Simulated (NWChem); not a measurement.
C$_{2}$H$_{10}$BNO; SMILES of its parts CB(C)O.N

```xyz
15

B      0.1360     0.0520    -0.0723
C      1.1167    -1.0848     0.5220
H      0.9926    -1.2733     1.6036
H      2.1644    -0.7733     0.3767
H      1.0079    -2.0514    -0.0028
C      0.1842     1.4870     0.6741
H      0.0131     1.4262     1.7634
H     -0.5460     2.2170     0.2730
H      1.1816     1.9417     0.5477
O      0.1633     0.0973    -1.5105
H      0.0772     0.9993    -1.8259
N     -1.4357    -0.5636     0.2512
H     -2.1542     0.0896    -0.0623
H     -1.5924    -0.7747     1.2367
H     -1.5382    -1.4239    -0.2885
```
Atoms are numbered in this order, from 1.

Computed with NWChem. Pople sets run with spherical d functions. Geometry: optimised at PBE0/def2-SVP. Static field.

```csv
level,basis functions,isotropic polarisability (bohr³),anisotropy (bohr³)
B3LYP/6-31G*,90,46.3,3.7
B3LYP/6-31+G*,110,56.3,4.3
B3LYP/def2-SVP,120,48.8,4.4
B3LYP/def2-SVPD,183,(withheld),4.6
```

Problem. What belongs in the gaps?

Solution. 
- B3LYP/def2-SVPD, isotropic polarisability (bohr³): 59.9
